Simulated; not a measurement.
Reaction (formal exchange of groups at the Si–O bond): `BO[Si](C)(O)O` + CH₄ → `C[Si](C)(O)O` + `BO`

Gas-phase electronic energies from the program, PBE0-D4/def2-TZVP geometries. CCSD(T)/CBS adds triple-zeta CCSD(T) − MP2 to the extrapolated MP2 energy (def2 sets, frozen cores). This one scheme is used for every species. DFT in def2-TZVPP. B3LYP here is the variant with VWN-RPA as its local correlation; programs differ in this. Each species was taken in one conformer, which may not be the lowest.

CCSD(T)/CBS gives +1.21 eV.

(1) Another level gave +1.22 eV. Which?
A. PBE-D4/def2-TZVPP
B. HF/def2-TZVPP
C. PBE0-D4/def2-TZVPP
D. B3LYP/def2-TZVPP

Largest T1 diagnostic among the species: 0.014.

Answers

(1) D. B3LYP 1.22, PBE-D4 1.08, PBE0-D4 1.14, HF/def2-TZVPP 1.40 eV.

In def2-TZVPP, CCSD(T) changes the Hartree–Fock value by −0.18 eV (the triples alone add −0.02 eV) and MP2 changes it by −0.17 eV. From PBE to PBE0 (25 % exact exchange), in def2-TZVPP and without D4, ΔE moves by +0.06 eV.

CCSD(T)/CBS has its own doubt, a few kJ/mol and more with outer-core shells, so smaller differences from it don't rank the levels.

Wall-clock times of runs on species here: PBE0-D4/def2-TZVP relaxation (4 runs), 0.85 to 75 s each. They ran on 2 to 4 threads of AMD EPYC 7R13 or Arm Neoverse V2 (where recorded), plus one NVIDIA H100 GPU for one of the runs. Some shared hosts and GPUs; development build.
